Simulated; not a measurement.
Results of a calculation; reference values are marked as such.
Exchange energies: the exact (Fock) value of the Kohn-Sham orbitals and density-functional approximations, in hartree. Species: F6+ [He] 2s1; No [Rn] 5f14 7s2; B4+ 1s1; In3+ [Kr] 4d10. Level of theory: non-relativistic Kohn-Sham, exchange-only PBE, spin-polarised, spherical densities, point nucleus (a radial shooting solver on a logarithmic mesh with Libxc functionals). Every spin shell is full or empty, so the densities are truly spherical. Functionals are evaluated on that one density, not self-consistently.

functional       F6+        No       B4+      In3+
exact       -6.10849  -511.644  -1.55604  -153.107
LDA          -5.2990   -494.47   -1.3353   -145.55
B88          -6.0874   -512.13   -1.5437   -153.10
PBE          -6.0277   -510.18   -1.5249   -152.40
revPBE       -6.1074   -510.53   -1.5477   -152.63
PW86         -6.1325   -509.48   -1.5520   -152.77
OPTX         -6.0968   -523.01   -1.5476   -154.95
WC           -5.9053   -509.01   -1.4943   -151.72
AM05         -5.4757   -495.27   -1.3852   -146.09
B86b         -6.0826   -511.76   -1.5396   -153.05
EV93         -6.3690   -508.96   -1.6154   -152.66
TPSS         -6.1302   -509.37   -1.5568   -152.65
SCAN         -6.0983   -511.77   -1.5568   -153.35

Time and hardware: 4 timed runs behind this needed 0.04 to 0.33 s of wall time each, on one thread (processor not recorded).
